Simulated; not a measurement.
Results of a calculation; reference values are marked as such.
All-electron atom: Pa in [Rn] 5f3 7s2 (not the ground configuration). Level of theory: scalar-relativistic Kohn-Sham, BLYP, spin-polarised, spherical densities, point nucleus; open shells are filled with parallel spins first (spin-orbit coupling, left out, can overturn this in heavy ions) (a radial shooting solver on a logarithmic mesh with Libxc functionals).

Radial electron density D(r) = 4 pi r^2 rho(r):

r (bohr)  D(r) (e/bohr)    spin D(r)
0.001053          22.53    -4.75e-07
0.00145           33.75    -8.14e-07
0.001997          49.14  -0.00000148
0.002772          69.41  -0.00000299
0.003817          92.18  -0.00000650
0.005257          114.0   -0.0000151
0.007298          128.7   -0.0000368
0.01005           129.7   -0.0000866
0.01384           120.0    -0.000194
0.01906           115.9    -0.000407
0.02646           137.6    -0.000816
0.03644           171.6     -0.00156
0.05018           172.3     -0.00247
0.06965           143.0      0.00109
0.09592           155.5       0.0318
0.1321            166.9        0.138
0.1834            113.7        0.326
0.2525            113.3        0.399
0.3478            111.0        0.166
0.4828            54.41      0.00728
0.6648            37.85        0.637
0.9156            25.81         1.66
1.271             13.00         1.88
1.75              7.702         1.26
2.41              3.269        0.579
3.346             1.201        0.217
4.608            0.5763       0.0642
6.346            0.1850       0.0112
8.809           0.02519      0.00201
12.13          0.001623     0.000547

D(r) has 4 maxima, at r = 0.00877, 0.0431, 0.120, 0.296 bohr, and minima at 0.0176, 0.0761, 0.212 bohr, inside which lie 1.85, 10.87, 30.04 electrons.

Cost: the calculation behind this took 0.45 s of wall time on one thread (processor not recorded).
